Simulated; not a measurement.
Results of a calculation; reference values are marked as such.
Species: Cf35+. Configuration: [Kr] 4d10 4f14 5s2 5p1.

Code: a radial shooting solver on a logarithmic mesh with Libxc functionals. Model: scalar-relativistic Kohn-Sham, BLYP, spin-polarised, spherical densities, finite nucleus; open shells are filled with parallel spins first (spin-orbit coupling, left out, can overturn this in heavy ions); Fermi nuclear charge, rms radius 5.84 fm (estimated from 0.836 A^(1/3) + 0.57 fm).

Energy parts (eV):
total: -879809.72
kinetic: 1066551.41
electron-nucleus: -2182529.22
Hartree: 249408.44
exchange-correlation: -13240.35

Orbitals (lengths in bohr, moments of r in powers of bohr; r(max) is where P^2 peaks):
orbital  occ.  eigenvalue (eV)    r(max)
1s up       1        -136636.5  0.007212
1s down     1        -136636.1  0.007212
2s up       1        -27096.41   0.04369
2s down     1        -27096.19   0.04369
2p up       3        -22197.74   0.03805
2p down     3        -22197.41   0.03805
3s up       1        -7786.891    0.1241
3s down     1        -7786.626    0.1241
3p up       3        -6444.867    0.1284
3p down     3        -6444.580    0.1284
3d up       5        -5394.160    0.1052
3d down     5        -5393.881    0.1052
4s up       1        -2824.736    0.2743
4s down     1        -2824.252    0.2743
4p up       3        -2381.735    0.2956
4p down     3        -2381.193    0.2956
4d up       5        -1977.810    0.2969
4d down     5        -1977.190    0.2969
4f up       7        -1568.790    0.2526
4f down     7        -1568.164    0.2525
5s up       1        -1371.170    0.5394
5s down     1        -1367.952    0.5388
5p up       1        -1205.773    0.5886
5p down     0        -1202.226    0.5880

The highest occupied level is 5p up at -1205.8 eV. Spin moment in Bohr magnetons: 1. Summed over all electrons, <r^2> = 4.927 bohr^2, which gives a Langevin (diamagnetic) susceptibility term of -3.9 x 10^-6 cm^3/mol.

Run time: the run behind this took 0.24 s on one thread (processor not recorded).
